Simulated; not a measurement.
`[OH][Zn][SiH3]` + H₂S → `[OH][Zn][SH]` + SiH₄ at 600 K and 1 bar (cleavage of the Zn–Si bond).

Gas-phase electronic energies from the program, PBE0-D4/def2-TZVP geometries. CCSD(T)/CBS adds triple-zeta CCSD(T) − MP2 to the extrapolated MP2 energy (def2 sets, frozen cores). This one scheme is used for every species. Scalar relativity is left out up to krypton. One conformer a species, not always the lowest.

| species | CCSD(T)/CBS energy (Eh) | H − E (kJ/mol) | S (J/(mol·K)) |
| --- | --- | --- | --- |
| `[OH][Zn][SiH3]` | -2145.05450 | 147.4 | 409.7 |
| H₂S | -398.97279 | 60.8 | 230.9 |
| `[OH][Zn][SH]` | -2252.58768 | 98.4 | 363.6 |
| SiH₄ | -291.46306 | 108.7 | 242.3 |

H − E and S are ideal-gas, rigid-rotor, harmonic terms from PBE0-D4/def2-TZVP, for one conformer and one mirror image of each species. 1 Eh = 2625.50 kJ/mol, R = 8.31446 J/(mol·K).

Question: By hand: ΔE, ΔH, ΔS and ΔG.

Answer: ΔE = (-2252.58768) + (-291.46306) − (-2145.05450) − (-398.97279) = -0.02345 Eh = -61.6 kJ/mol. Δ(H − E) = 98.4 + 108.7 − 147.4 − 60.8 = -1.1, so ΔH = -62.7 kJ/mol. ΔS = 363.6 + 242.3 − 409.7 − 230.9 = -34.7 J/(mol·K). ΔG = -62.7 − 600 × (-34.7)/1000 = -41.9 kJ/mol.

Question: By hand: the equilibrium constant, and the temperature at which ΔG would vanish if ΔH and ΔS stayed fixed.

Answer: log₁₀ K = −ΔG/(RT ln 10) = 3.6. ΔG = 0 at ΔH/ΔS = 1807 K.

ΔH outweighs TΔS. A doubt of 5 kJ/mol in ΔE shifts log₁₀ K by 0.4 here. Other conformers and mirror images would add mixing entropy, several J/(mol·K) or more a flexible species. Modes under 60 cm⁻¹, often nearly free rotors, make the harmonic entropy too high. These are equilibria of isolated gas molecules and say nothing of rates. Largest T1 diagnostic: 0.016 (customary marks: 0.02 for closed shells, 0.045 for open ones).

Wall times of runs on species here (3 to 7 atoms): PBE0-D4/def2-TZVP relaxation (4 runs), 0.6 to 51 s each; PBE0-D4/def2-TZVP vibrational analysis (4 runs), 2.9 s to 2.5 min each. They ran on 2 threads of AMD EPYC 7R13 or AMD EPYC 7R43 (where recorded). Some hosts were shared, so the times are rough. The program was a development build.
